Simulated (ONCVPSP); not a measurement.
# Before and after: ONCV potential for uranium

```
Element                 : uranium (U)
Generator               : ONCVPSP 4.0.1
Type                    : optimised norm-conserving Vanderbilt (ONCV)
Functional              : PBE
Relativity              : scalar-relativistic
Frozen core             : [Xe] 4f14 5d10
Valence charge          : 14
Reference configuration : 5f3 6s2 6p6 6d2 7s1
Partial waves           : 6s+7s: rc 2.35 bohr, ncon 4, nbas 7, qcut 5.5 1/bohr, 2 projectors; 6p: rc 1.95 bohr, ncon 5, nbas 10, qcut 4.9 1/bohr, 2 projectors, debl 1.6 Ha; 6d: rc 3.80 bohr, ncon 4, nbas 9, qcut 3.8 1/bohr, 2 projectors, debl 0.7 Ha; 5f: rc 1.15 bohr, ncon 4, nbas 7, qcut 8.4 1/bohr, local
Local potential         : the f channel
Core correction         : polynomial model core, fcfact 0.7
```

All-electron outer shells of the reference configuration (PBE, scalar-relativistic, ld1.x):

```json
{"shell": "5d", "level (eV)": "-98.17", "outermost node (bohr)": "0.43", "outermost maximum (bohr)": "0.80"}
{"shell": "6s", "level (eV)": "-47.00", "outermost node (bohr)": "0.78", "outermost maximum (bohr)": "1.35"}
{"shell": "6p", "level (eV)": "-22.46", "outermost node (bohr)": "0.89", "outermost maximum (bohr)": "1.61"}
{"shell": "7s", "level (eV)": "-3.91", "outermost node (bohr)": "1.75", "outermost maximum (bohr)": "3.50"}
{"shell": "5f", "level (eV)": "-2.55", "outermost node (bohr)": "0.44", "outermost maximum (bohr)": "1.05"}
{"shell": "6d", "level (eV)": "-1.87", "outermost node (bohr)": "1.07", "outermost maximum (bohr)": "2.44"}
```

Change: all radii but the core radius scaled by about 0.92 (s 2.16, p 1.80, d 3.50, f 1.06 bohr).

Cutoffs: the cutoffs (Ha) at which the residual kinetic energy of the hardest occupied pseudo-wave falls to 1 and 0.1 mHa per electron; they do not see the model core or the augmentation charge, which bear on the density cutoff. Errors are all-electron minus pseudo energies relative to the spin-unpolarised reference configuration.

**Question.** How do hardness, ghosts and transferability respond?

**Answer.** The potential gets harder (138 Ha and 159 Ha → 162 Ha and 187 Ha); both files keep a bound ghost (p, s); the lowest positive-energy flag moves from d at 68.8 eV to d at 31.6 eV; of the 4 tests that both files solve, the error grows in 1 and shrinks in 0 by more than 15 % and 0.3 meV (median size 5.3 → 6.1 meV). A smaller radius makes the pseudo-wave follow the all-electron one further in, where it bends more sharply, so more plane waves are needed.

```csv
quantity,base,changed
"cutoff, loose",138 Ha,162 Ha
"cutoff, tight",159 Ha,187 Ha
loose cutoff by channel,"s 10 Ha, p 14 Ha, d 4.4 Ha, f 138 Ha","s 11 Ha, p 17 Ha, d 4.6 Ha, f 162 Ha"
bound ghosts,"s, p","s, p"
GHOST(+) flags under 300 eV,"d at 68.8 eV, s at 120.7 eV","d at 31.6 eV, s at 126.4 eV"
"error for 5f3 6s2 6p6 6d1 7s2, meV [ΔE -1.97 eV]",-2.7,-2.7
"error for 5f3 6s2 6p6 6d1 7s1, meV [ΔE 4.73 eV]",-3.7,-4.3
"error for 5f3 6s2 6p6 6d1 7s0, meV [ΔE 16.78 eV]",-7.0,-8.0
"error for 5f4 6s2 6p6 6d1 7s0, meV [ΔE 6.00 eV]",-98,-103
"rms error of d²Exc/dni dnj with the model core, mHa",0.81,0.59
```

 A true bound ghost makes a file unfit for plane-wave use even where its test errors are small: the radial tests pick states by their node count and pass the ghost by.

Of two timed runs behind this, the shorter needed 5.2 s of wall time and the longer 5.3 s, on one thread (processor not recorded).
